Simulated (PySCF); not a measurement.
Species: C3H9NSi.
SMILES: `C/C=N\[SiH2]C`

Vertical excitations from PySCF (density fitting, frozen core in the response, grid level 2 and gas phase unless stated; continuum runs use non-equilibrium linear response for the excitations) on a GFN2-xTB geometry. Reference run:

```
                                 settings    S1, eV (f)    S2, eV (f)    S3, eV (f)    S4, eV (f)    S5, eV (f)    S6, eV (f)  T1, eV (Tamm–Dancoff)  mean α (au)
wB97X-D/def2-SVPD, full TDDFT, 8 singlets  4.27 (0.001)  6.66 (0.007)  7.15 (0.042)  7.46 (0.020)  7.60 (0.559)  7.75 (0.018)                   3.76         72.5
```

**Question.** What do these settings give: wB97X/def2-SVPD, start guess atom, full TDDFT, 12 singlets?

**Answer.** 
| settings | S1, eV (f) | S2, eV (f) | S3, eV (f) | S4, eV (f) | S5, eV (f) | S6, eV (f) | T1, eV (Tamm–Dancoff) | mean α (au) |
| --- | --- | --- | --- | --- | --- | --- | --- | --- |
| wB97X/def2-SVPD, start guess atom, full TDDFT, 12 singlets | 4.30 (0.001) | 6.85 (0.009) | 7.38 (0.037) | 7.72 (0.024) | 7.83 (0.647) | 8.09 (0.024) | – | 72.2 |

S1 moves by +0.03 eV (wB97X has range-separated exact exchange, wB97X-D range-separated exact exchange). States are counted by energy in each run and needn't keep their character from row to row.

**Question.** Which orbital pairs make up S1 in each run, and how does it sit against the orbital gap?

**Answer.** 
```tsv
settings	S1 configurations (weight)	S1 (eV)	orbital gap (eV)	S1 − gap (eV)
wB97X-D/def2-SVPD, full TDDFT, 8 singlets	H→L 0.95	4.27	9.97	-5.70
wB97X/def2-SVPD, start guess atom, full TDDFT, 12 singlets	H→L 0.91	4.30	10.89	-6.59
```

Conformer computed: `[CH3:1]/[CH:2]=[N:3]\[SiH2:4][CH3:5]`: C2–N3–Si4–C5 115°.

One conformer stands for the species.

Wall times with 14 atoms in the input: TDDFT wB97X/def2-SVPD, 26 s on one thread of Arm Neoverse V2; TDDFT wB97X-D/def2-SVPD, 60 s on one thread of Intel Xeon at 2.5 GHz. This isn't a like-for-like benchmark. The hosts were shared, so the times are rough.
